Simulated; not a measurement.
C10HCo3O9⁺ (relaxed from a model of Co3(CO)9(mu3-CH), whose bonding it doesn't keep). Charge 1, multiplicity 2. Geometry PBE-D4/def2-SVP, that of the neutral singlet; atoms count from 1.

Cartesian coordinates in Å:
```
C -0.609 0.415 -1.026
H -1.143 0.777 -1.922
Co 1.244 0.168 -0.675
C 1.730 0.722 -2.278
O 2.049 1.084 -3.330
C 2.789 -0.234 0.162
O 3.789 -0.486 0.682
C 1.158 1.882 0.260
O 1.786 2.855 0.431
Co -0.550 1.074 0.758
C -1.868 -0.308 1.168
O -2.828 -0.484 1.815
C -1.631 2.425 0.413
O -2.340 3.312 0.187
C -0.144 1.238 2.507
O 0.105 1.357 3.628
Co -0.698 -1.240 -0.089
C -1.908 -1.917 -1.181
O -2.702 -2.360 -1.896
C 0.930 -1.722 -1.055
O 1.439 -2.641 -1.573
C -0.390 -2.537 1.123
O -0.207 -3.379 1.892
```

Single mean-field runs in def2-TZVP are fitted with def2-universal-jkfit.

Estimate the Mulliken populations from the PBE0/def2-TZVP orbitals of the program.


```tsv
atom	charge (e)	spin (α − β)	d electrons
C1	0.36	-0.01	–
H2	0.18	0.00	–
Co3	-0.08	0.06	7.83
C4	0.03	-0.01	–
O5	-0.01	0.00	–
C6	0.06	0.00	–
O7	0.00	-0.01	–
C8	0.14	0.00	–
O9	-0.03	0.07	–
Co10	-0.02	0.84	7.71
C11	0.14	0.00	–
O12	-0.03	0.07	–
C13	0.04	0.00	–
O14	0.01	-0.01	–
C15	0.08	-0.02	–
O16	0.02	0.00	–
Co17	-0.08	0.06	7.83
C18	0.03	-0.01	–
O19	-0.01	0.00	–
C20	0.14	0.01	–
O21	-0.05	-0.03	–
C22	0.06	0.00	–
O23	0.00	-0.01	–
```
Mulliken values depend strongly on the basis.

Where does the spin sit?

Summed by element: C -0.04, H 0.00, Co 0.96, O 0.08, of 1 unpaired in all. Largest on single atoms: Co10 0.84, O12 0.07, O9 0.07.

And the Mayer bond orders between heavy atoms (over 0.3)?

C1–Co3 0.76 (1.90 Å); C1–Co10 0.64 (1.90 Å); C1–Co17 0.76 (1.90 Å); Co3–C4 0.86 (1.76 Å); Co3–C6 0.79 (1.80 Å); Co3–C8 0.65 (1.95 Å); Co3–Co10 0.33 (2.47 Å); Co3–Co17 0.32 (2.47 Å); Co3–C20 0.67 (1.95 Å); C8–Co10 0.61 (1.95 Å); Co10–C11 0.61 (1.95 Å); Co10–C13 0.86 (1.76 Å); Co10–C15 0.76 (1.80 Å); Co10–Co17 0.33 (2.47 Å); C11–Co17 0.65 (1.95 Å); Co17–C18 0.86 (1.76 Å); Co17–C20 0.67 (1.95 Å); Co17–C22 0.79 (1.80 Å); C4–O5 2.39 (1.16 Å); C6–O7 2.39 (1.15 Å); C8–O9 2.27 (1.17 Å); C11–O12 2.27 (1.17 Å); C13–O14 2.41 (1.16 Å); C15–O16 2.42 (1.15 Å); C18–O19 2.39 (1.16 Å); C20–O21 2.25 (1.17 Å); C22–O23 2.39 (1.15 Å).
